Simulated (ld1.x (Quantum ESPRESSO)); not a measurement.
**Pseudopotential generation for Ag: ultrasoft, PW91, scalar-relativistic.**

Input for ld1.x (Quantum ESPRESSO) 7.5:

```
&input
   title='Ag', zed=47., rel=1, dft='PW91', iswitch=3,
   config='[Kr] 4d9 5s0 5p0',
   nld=3, rlderiv=2.00, eminld=-11.0, emaxld=5.0, deld=0.04
 /
 &inputp
   pseudotype=3, tm=.true., lloc=-1, rcloc=1.05,
   nlcc=.false.,
   which_augfun='PSQ', rmatch_augfun_nc=.true.,
   file_pseudopw='Ag.UPF', file_wfcaegen='ae.wfc', file_wfcncgen='nc.wfc', file_beta='beta', file_chi='chi', file_wfcusgen='us.wfc'
 /
6
4S  1  0   2.00   0.00  1.15  1.35  0.0
5S  2  0   0.00   0.00  1.15  1.35  0.0
4P  2  1   6.00   0.00  1.45  1.85  0.0
5P  3  1   0.00   0.00  1.45  1.85  0.0
4D  3  2   9.00   0.00  1.30  1.35  0.0
4D  3  2   0.00  -1.15  1.30  1.35  0.0
 &test
   configts(1)='4s2 4p6 4d9 5s0 5p0'
 /
```

Command:

```bash
ld1.x < Ag.in > Ag.out
```

Output (shortened: banner, matrices, multipoles, cross overlaps and the repeated all-electron block are left out):

```
Program LD1 v.7.5
     --------------------------- All-electron run ----------------------------

     Ag
     scalar relativistic calculation

     atomic number is 47.00
     dft =PW91   lsd =0 sic =0 latt =0  beta=0.20 tr2=1.0E-14
     Exchange-correlation= PW91
                           (   1   4   2   2   0   0   0)
     mesh =1237 r(mesh) =  99.46963 a.u. xmin = -7.00 dx = 0.01250
     1 Ry =  13.60569312 eV, c = 137.03599908

     n l     nl                  e(Ry)          e(Ha)          e(eV)
     1 0     1S 1( 2.00)     -1863.6738      -931.8369    -25356.5742
     2 0     2S 1( 2.00)      -275.8363      -137.9181     -3752.9435
     2 1     2P 1( 6.00)      -247.6109      -123.8055     -3368.9180
     3 0     3S 1( 2.00)       -51.9331       -25.9665      -706.5852
     3 1     3P 1( 6.00)       -42.6624       -21.3312      -580.4515
     4 0     4S 1( 2.00)        -8.6499        -4.3249      -117.6877
     4 1     4P 1( 6.00)        -5.9580        -2.9790       -81.0623
     3 2     3D 1(10.00)       -28.0368       -14.0184      -381.4599
     4 2     4D 1( 9.00)        -2.1295        -1.0647       -28.9727
     5 0     5S 1( 0.00)        -1.5370        -0.7685       -20.9122
     5 1     5P 1( 0.00)        -1.0660        -0.5330       -14.5033

     final scf error:  7.8E-15 reached in  23 iterations

     Etot =  -10631.529655 Ry,   -5315.764828 Ha, -144649.329915 eV

     Ekin =   11045.146747 Ry,    5522.573374 Ha,  150276.877138 eV
     Encl =  -25623.122808 Ry,  -12811.561404 Ha, -348620.345785 eV
     Eh   =    4244.976495 Ry,    2122.488247 Ha,   57755.847500 eV
     Exc  =    -298.530088 Ry,    -149.265044 Ha,   -4061.708768 eV

     normalization and overlap integrals

     s(1S/1S) =  1.000000  <r> =   0.0311  <r2> =    0.0013  r(max) =   0.0202
     s(2S/2S) =  1.000000  <r> =   0.1349  <r2> =    0.0215  r(max) =   0.1136
     s(2P/2P) =  1.000000  <r> =   0.1177  <r2> =    0.0169  r(max) =   0.0907
     s(3S/3S) =  1.000000  <r> =   0.3686  <r2> =    0.1554  r(max) =   0.3328
     s(3P/3P) =  1.000000  <r> =   0.3676  <r2> =    0.1569  r(max) =   0.3246
     s(4S/4S) =  1.000000  <r> =   0.9095  <r2> =    0.9371  r(max) =   0.8186
     s(4P/4P) =  1.000000  <r> =   0.9948  <r2> =    1.1334  r(max) =   0.8714
     s(3D/3D) =  1.000000  <r> =   0.3458  <r2> =    0.1425  r(max) =   0.2725
     s(4D/4D) =  1.000000  <r> =   1.3094  <r2> =    2.0554  r(max) =   1.0252
     s(5S/5S) =  1.000000  <r> =   2.5390  <r2> =    7.2602  r(max) =   2.1976
     s(5P/5P) =  1.000000  <r> =   3.0719  <r2> =   10.6192  r(max) =   2.6841

     ------------------------ End of All-electron run ------------------------

     --------------------- Generating US pseudopotential ---------------------

      Generating local potential from pseudized AE potential:
      Matching radius rcloc =   1.0500

      Local pseudo, rcloc= 1.051 Estimated cut-off energy=    22.18 Ry
      Wfc-us  4S rcutus= 1.350  Estimated cut-off energy=    29.56 Ry
      Wfc-us  5S rcutus= 1.350  Estimated cut-off energy=    58.25 Ry
      Wfc-us  4P rcutus= 1.868  Estimated cut-off energy=    25.22 Ry
      Wfc-us  5P rcutus= 1.868  Estimated cut-off energy=    47.52 Ry
      Wfc-us  4D rcutus= 1.350  Estimated cut-off energy=    62.83 Ry
      Wfc-us  4D rcutus= 1.350  Estimated cut-off energy=    66.07 Ry

     Q pseudized with Bessel functions
     Expected ecutrho=     256.6682 due to l1=  2   l2=  2

     ------------------- End of pseudopotential generation -------------------

     Computing logarithmic derivative in   2.00095
     Message from routine run_pseudo:
     Warning: convergence not achieved
     Computing logarithmic derivative in   2.00095
     Computing the partial wave expansion
     R is outside the sphere for l=    0 j= 0.00
     R is outside the sphere for l=    0 j= 0.00
     R is outside the sphere for l=    1 j= 0.00
     R is outside the sphere for l=    1 j= 0.00
     R is outside the sphere for l=    2 j= 0.00
     R is outside the sphere for l=    2 j= 0.00

     ---------------------- Testing the pseudopotential ----------------------

     Ag
     scalar relativistic calculation

     atomic number is 47.00   valence charge is 19.00
     dft =PW91   lsd =0 sic =0 latt =0  beta=0.20 tr2=1.0E-14
     mesh =1237 r(mesh) =  99.46963 xmin = -7.00 dx = 0.01250

     n l     nl             e AE (Ry)        e PS (Ry)    De AE-PS (Ry)
     1 0     4S   1( 2.00)       -8.64989       -8.64988       -0.00001
     2 1     4P   1( 6.00)       -5.95797       -5.95797       -0.00000
     3 2     4D   1( 9.00)       -2.12946       -2.12947        0.00001
     2 0     5S   1( 0.00)       -1.53702       -1.53701       -0.00001
     3 1     5P   1( 0.00)       -1.06597       -1.06597       -0.00000

     eps = 1.8E-11  iter =201

     Etot =  -10631.529655 Ry,   -5315.764828 Ha, -144649.329915 eV
     Etotps =  -294.213891 Ry,    -147.106945 Ha,   -4002.983913 eV

     Ekin =      89.051714 Ry,      44.525857 Ha,    1211.610297 eV
     Encl =    -658.913704 Ry,    -329.456852 Ha,   -8964.977649 eV
     Ehrt =     230.062054 Ry,     115.031027 Ha,    3130.153707 eV
     Ecxc =     -26.565580 Ry,     -13.282790 Ha,    -361.443123 eV
     Epseu=      72.151624 Ry,      36.075812 Ha,     981.672853 eV

     ---------------------- End of pseudopotential test ----------------------
```

The ghost test of this file was not conclusive. Its overlap operator is not positive definite in a basis up to 400 Ry (lowest eigenvalue p -0.42), so the file is unfit for use: the generalised eigenproblem breaks down once the basis is large enough, and its test numbers describe a broken file.

Generation and configuration tests took about 3.1 s on one core of a shared server CPU.

Transferability test of the new file with ld1.x, input:

```
&input
   title='Ag', zed=47., rel=1, dft='PW91', iswitch=2,
   config='[Kr] 4d9 5s0 5p0'
 /
 &test
   file_pseudo='Ag.UPF', nconf=8,
   configts(1)='4s2 4p6 4d9 5s0 5p0',
   configts(2)='4s2 4p6 4d10 5s1 5p0',
   configts(3)='4s2 4p6 4d10 5s0 5p0',
   configts(4)='4s2 4p6 4d8 5s0 5p0',
   configts(5)='4s2 4p6 4d9 5s1 5p1',
   configts(6)='4s2 4p6 4d10 5s0 5p1',
   configts(7)='4s2 4p6 4d9 5s2 5p0',
   configts(8)='4s2 4p6 4d10 5s0.5 5p0'
 /
```

```bash
ld1.x < Ag.test.in > Ag.test.out
```

Pseudopotential blocks of its output, shortened (energy terms left out; the distinct warnings before each block abridged to one line each):

```
     Warning: convergence not achieved
     ---------------------- Testing the pseudopotential ----------------------

     n l     nl             e AE (Ry)        e PS (Ry)    De AE-PS (Ry)
     1 0     4S   1( 2.00)       -8.64989       -8.64988       -0.00001
     2 1     4P   1( 6.00)       -5.95797       -5.95797       -0.00000
     3 2     4D   1( 9.00)       -2.12946       -2.12947        0.00001
     2 0     5S   1( 0.00)       -1.53702       -1.53701       -0.00001
     3 1     5P   1( 0.00)       -1.06597       -1.06597       -0.00000

     eps = 4.6E-11  iter =201

     Etot =  -10631.529655 Ry,   -5315.764828 Ha, -144649.329914 eV
     Etotps =  -294.213882 Ry,    -147.106941 Ha,   -4002.983790 eV

     ---------------------- End of pseudopotential test ----------------------

          Warning: convergence not achieved
     Warning: n=2, l=1 expected 0 nodes, found 1
     ---------------------- Testing the pseudopotential ----------------------

     n l     nl             e AE (Ry)        e PS (Ry)    De AE-PS (Ry)
     1 0     4S   1( 2.00)       -6.99104       -7.00277        0.01173  !
     2 1     4P   1( 6.00)       -4.30920       -4.32059        0.01140  !
     3 2     4D   1(10.00)       -0.55150       -0.55638        0.00487
     2 0     5S   1( 1.00)       -0.32791       -0.32512       -0.00278
     3 1     5P   1( 0.00)       -0.05829       -0.05736       -0.00093

     eps = 8.0E-11  iter =201

     Etot =  -10633.736023 Ry,   -5316.868011 Ha, -144679.349079 eV
     Etotps =  -296.421748 Ry,    -148.210874 Ha,   -4033.023335 eV
     dEtot_ae =      -2.206368 Ry
     dEtot_ps =      -2.207866 Ry,   Delta E=       0.001498 Ry

     ---------------------- End of pseudopotential test ----------------------

          Warning: convergence not achieved
     ---------------------- Testing the pseudopotential ----------------------

     n l     nl             e AE (Ry)        e PS (Ry)    De AE-PS (Ry)
     1 0     4S   1( 2.00)       -7.59696       -7.44159       -0.15537  !
     2 1     4P   1( 6.00)       -4.91750       -4.70964       -0.20786  !
     3 2     4D   1(10.00)       -1.15514       -1.09869       -0.05645  !
     2 0     5S   1( 0.00)       -0.83666       -0.90687        0.07021  !
     3 1     5P   1( 0.00)       -0.47206       -0.55636        0.08431  !

     eps = 1.6E-09  iter =201

     Etot =  -10633.160868 Ry,   -5316.580434 Ha, -144671.523692 eV
     Etotps =  -295.651269 Ry,    -147.825634 Ha,   -4022.540435 eV
     dEtot_ae =      -1.631213 Ry
     dEtot_ps =      -1.437387 Ry,   Delta E=      -0.193826 Ry

     ---------------------- End of pseudopotential test ----------------------
```

The test run then stopped with an error in chargeps: “negative rho”.
